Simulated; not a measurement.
Reaction (cleavage of the Si–Si bond): `O[SiH](F)[SiH2]Cl` + `C=CCN` → `C=CCN[SiH2]Cl` + `O[SiH2]F`

Isolated molecules relaxed with PBE0-D4/def2-TZVP; ΔE leaves out vibrations. CCSD(T)/CBS is the MP2 limit (def2-TZVPP, def2-QZVPP) plus CCSD(T) − MP2 in def2-TZVPP, frozen cores. DFT in def2-TZVPP. B3LYP here is the variant with VWN-RPA as its local correlation; programs differ in this. One conformer a species, not always the lowest.

CCSD(T)/CBS gives -88.7 kJ/mol.

Question: Another level gave -67.6 kJ/mol. Which?
A. B2PLYP/def2-TZVPP
B. PBE0-D4/def2-TZVPP
C. B3LYP/def2-TZVPP
D. PBE/def2-TZVPP

Answer: D. PBE -67.6, B2PLYP -91.0, PBE0-D4 -76.2, B3LYP -84.4 kJ/mol.

Largest T1 diagnostic among the species: 0.012.

From PBE to PBE0 (25 % exact exchange), in def2-TZVPP and without D4, ΔE moves by −7.5 kJ/mol.

CCSD(T)/CBS has its own doubt, a few kJ/mol and more with outer-core shells, so smaller differences from it don't rank the levels.

Wall-clock times of runs on species here: PBE0-D4/def2-TZVP vibrational analysis (3 runs), 38 to 95 s each. They ran on 2 to 4 threads (processor not recorded). Development build of the program.
